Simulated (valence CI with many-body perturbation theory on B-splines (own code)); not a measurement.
# Level structure of Rg LXI

Calculated by configuration interaction combined with many-body perturbation theory (CI+MBPT): five valence electrons over a frozen Dirac-Fock core [Kr] 4d10, radial functions for each j: 7 s, 7 p, 7 d, 7 f, 4 g, 2 h, with the one-electron correlation potential Σ1 (screened to all orders), the two-electron term Σ2, the three-electron term Σ3, Breit, model QED; selected single and double excitations, second order for the rest, scaled by the run's own slope (own B-spline code, finite nucleus).

No measured spectrum was set against this ion. As an estimate, large intervals hold to a few tenths of a per cent, small ones and those within an open d or f shell to about a per cent. Among the levels kept, up to 960 cm⁻¹ of a level comes from second order outside the variational space, and about a tenth of that is noise between levels of different J, which matters for small intervals. Only levels of the ground parity were solved; by the run's estimate the other parity begins above the list, which can be wrong where configurations are misplaced. The start configuration was taken from a lighter ion of the sequence.

Levels 46 to 90 of 192, with energies above the lowest level, (4f5/2^5) J=5/2. "Leading %" is the weight of the configuration and term that name the level; weights of strongly mixed levels are sums over their largest components and can fall short. In the jj column 3d3/2^4 stands for four electrons in 3d with j = 3/2. Lifetimes count E1, E2, E3, M1 and M2 decay at the calculated energies, and are blank where another channel may lead or the interval is too uncertain; long ones can be off by a factor of two.

```tsv
No.	Configuration	Term	J	E (cm⁻¹)	Leading %	Leading jj	Lifetime	Second component
46	4f⁵	²H°	11/2	761310	39	4f5/2^3 4f7/2^2 (98 %)		25 % 4f⁵ ⁴H°
47	4f⁵	²G°	9/2	765760	29	4f5/2^3 4f7/2^2 (94 %)	8.18 μs	22 % 4f⁵ ²H°
48	4f⁵	²F°	7/2	767420	26	4f5/2^3 4f7/2^2 (96 %)	1.63 μs	24 % 4f⁵ ⁴G°
49	4f⁵	²D°	5/2	767620	36	4f5/2^3 4f7/2^2 (98 %)	3.57 μs	25 % 4f⁵ ⁴F°
50	4f⁵	²I°	13/2	767740	29	4f5/2^3 4f7/2^2 (97 %)	3.53 μs	26 % 4f⁵ ²K°
51	4f⁵	⁴P°	1/2	801210	47	4f5/2^3 4f7/2^2 (99 %)	1.02 μs	38 % 4f⁵ ⁴D°
52	4f⁵	⁴F°	3/2	809500	32	4f5/2^3 4f7/2^2 (96 %)	910 ns	27 % 4f⁵ ⁴D°
53	4f⁵	⁴I°	9/2	817630	24	4f5/2^3 4f7/2^2 (94 %)	1.19 μs	18 % 4f⁵ ²H°
54	4f⁵	⁶P°	7/2	821390	32	4f5/2^3 4f7/2^2 (91 %)	1.78 μs	21 % 4f⁵ ²G°
55	4f⁵	⁴I°	13/2	824340	30	4f5/2^3 4f7/2^2 (96 %)	2.03 μs	21 % 4f⁵ ²I°
56	4f⁵	²L°	17/2	841070	42	4f5/2^3 4f7/2^2 (96 %)	20.7 μs	32 % 4f⁵ ⁴K°
57	4f⁵	²H°	11/2	847360	32	4f5/2^3 4f7/2^2 (94 %)		24 % 4f⁵ ²I°
58	4f⁵	²H°	9/2	859120	32	4f5/2^3 4f7/2^2 (96 %)		26 % 4f⁵ ²G°
59	4f⁵	²K°	15/2	875670	37	4f5/2^3 4f7/2^2 (92 %)		26 % 4f⁵ ⁴I°
60	4f⁵	²I°	13/2	887750	42	4f5/2^3 4f7/2^2 (95 %)		32 % 4f⁵ ²K°
61	4f⁵	²H°	11/2	888060	36	4f5/2^3 4f7/2^2 (96 %)		23 % 4f⁵ ⁴H°
62	4f⁵	⁴F°	9/2	891830	28	4f5/2^3 4f7/2^2 (97 %)		25 % 4f⁵ ⁴G°
63	4f⁵	⁴D°	5/2	892420	35	4f5/2^3 4f7/2^2 (93 %)	2.11 μs	19 % 4f⁵ ²F°
64	4f⁵	²F°	7/2	892510	39	4f5/2^3 4f7/2^2 (93 %)		24 % 4f⁵ ⁴F°
65	4f⁵	⁴F°	5/2	905890	33	4f5/2^3 4f7/2^2 (92 %)		25 % 4f⁵ ²F°
66	4f⁵	²P°	3/2	918720	33	4f5/2^3 4f7/2^2 (90 %)		25 % 4f⁵ ⁴D°
67	4f⁵	²P°	1/2	939770	44	4f5/2^3 4f7/2^2 (88 %)		41 % 4f⁵ ⁴D°
68	4f⁵	⁶H°	11/2	950850	34	4f5/2^2 4f7/2^3 (94 %)	489 ns	32 % 4f⁵ ⁴I°
69	4f⁵	²G°	7/2	952500	34	4f5/2^3 4f7/2^2 (87 %)		33 % 4f⁵ ²F°
70	4f⁵	⁶H°	15/2	952550	36	4f5/2^2 4f7/2^3 (96 %)	674 ns	24 % 4f⁵ ⁴M°
71	4f⁵	⁶H°	13/2	960730	40	4f5/2^2 4f7/2^3 (92 %)	657 ns	18 % 4f⁵ ²K°
72	4f⁵	²H°	9/2	970820	34	4f5/2^3 4f7/2^2 (80 %)		33 % 4f⁵ ²G°
73	4f⁵	⁶F°	7/2	974260	28	4f5/2^2 4f7/2^3 (95 %)	461 ns	24 % 4f⁵ ⁴H°
74	4f⁵	⁴F°	5/2	975390	36	4f5/2^2 4f7/2^3 (97 %)	505 ns	27 % 4f⁵ ⁴G°
75	4f⁵	⁴K°	17/2	981190	43	4f5/2^2 4f7/2^3 (99 %)	999 ns	36 % 4f⁵ ⁴M°
76	4f⁵	⁴G°	9/2	981510	20	4f5/2^2 4f7/2^3 (87 %)	643 ns	20 % 4f⁵ ⁶F°
77	4f⁵	⁴M°	19/2	984970	64	4f5/2^2 4f7/2^3 (99 %)	1.19 μs	23 % 4f⁵ ²M°
78	4f⁵	⁴D°	3/2	992520	36	4f5/2^2 4f7/2^3 (94 %)	548 ns	30 % 4f⁵ ⁶F°
79	4f⁵	⁴M°	21/2	1001400	51	4f5/2^2 4f7/2^3 (98 %)	1.57 μs	46 % 4f⁵ ²O°
80	4f⁵	⁴K°	15/2	1001900	53	4f5/2^2 4f7/2^3 (98 %)	1.08 μs	22 % 4f⁵ ⁴L°
81	4f⁵	⁴G°	9/2	1004200	27	4f5/2^2 4f7/2^3 (96 %)	713 ns	25 % 4f⁵ ⁴I°
82	4f⁵	⁴L°	19/2	1005800	49	4f5/2^2 4f7/2^3 (99 %)	1.35 μs	33 % 4f⁵ ²N°
83	4f⁵	⁴P°	1/2	1007400	68	4f5/2^2 4f7/2^3 (98 %)	679 ns	18 % 4f⁵ ⁴D°
84	4f⁵	⁶F°	11/2	1016300	32	4f5/2^2 4f7/2^3 (90 %)	847 ns	19 % 4f⁵ ²H°
85	4f⁵	²M°	17/2	1021900	40	4f5/2^2 4f7/2^3 (98 %)	1.88 μs	36 % 4f⁵ ²L°
86	4f⁵	⁴H°	13/2	1022900	38	4f5/2^2 4f7/2^3 (97 %)	981 ns	35 % 4f⁵ ²K°
87	4f⁵	⁴G°	5/2	1024900	22	4f5/2^2 4f7/2^3 (89 %)	629 ns	20 % 4f⁵ ²F°
88	4f⁵	⁴D°	7/2	1027500	41	4f5/2^2 4f7/2^3 (93 %)	1.03 μs	28 % 4f⁵ ⁴F°
89	4f⁵	⁴K°	11/2	1027800	24	4f5/2^2 4f7/2^3 (97 %)	856 ns	21 % 4f⁵ ⁴H°
90	4f⁵	²D°	3/2	1030400	46	4f5/2^3 4f7/2^2 (78 %)		20 % 4f⁵ ⁴F°
```

Where two levels of one J and parity lie close, their mixing, g and order are uncertain.

Timing: the run behind this needed 5.1 min of wall time on one thread of Intel Xeon at 2.3 GHz. The host was shared with other jobs, which can slow a run.
